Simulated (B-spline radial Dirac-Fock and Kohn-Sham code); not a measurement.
## Ac³⁺: M4-N45N45 lines in intermediate coupling

System: Ac³⁺ in the configuration [Xe] 4f14 5d10 6s2 6p6.

Calculated with a radial finite-basis atomic code, using Dirac-Fock ΔSCF + Breit + QED. The two-hole levels come from diagonalising the Coulomb interaction among the jj configurations; intensities are independent-particle Coulomb rates. Kinetic energies are from the vacuum level. The model has no electron correlation.

```csv
kinetic energy (eV),J,leading jj holes (weight),leading LS term (weight)
1930.6,0,N4N4 (0.99),¹S0 (0.51)
1942.0,2,N4N4 (0.99),³F2 (0.60)
1972.8,4,N4N5 (0.99),¹G4 (0.86)
1973.6,1,N4N5 (1.00),³P1 (1.00)
1975.5,2,N4N5 (0.99),³P2 (0.51)
1980.0,3,N4N5 (1.00),³F3 (1.00)
2001.1,0,N5N5 (0.99),³P0 (0.51)
2010.3,2,N5N5 (1.00),¹D2 (0.49)
2014.3,4,N5N5 (0.99),³F4 (0.86)
```

The intensity is shared as follows: 1972.8 eV 29.0 %, 1942.0 eV 25.6 %, 1980.0 eV 14.4 %, 1975.5 eV 13.2 %, 1973.6 eV 8.9 %, 1930.6 eV 8.4 %, 2010.3 eV 0.4 %, 2014.3 eV 0.1 %, 2001.1 eV 0.0 %.

The strongest line, by its leading LS label ¹G4, lies at 1972.8 eV. The mean weight of the leading component is 0.99 in jj and 0.70 in LS coupling, so jj labels describe these levels better.
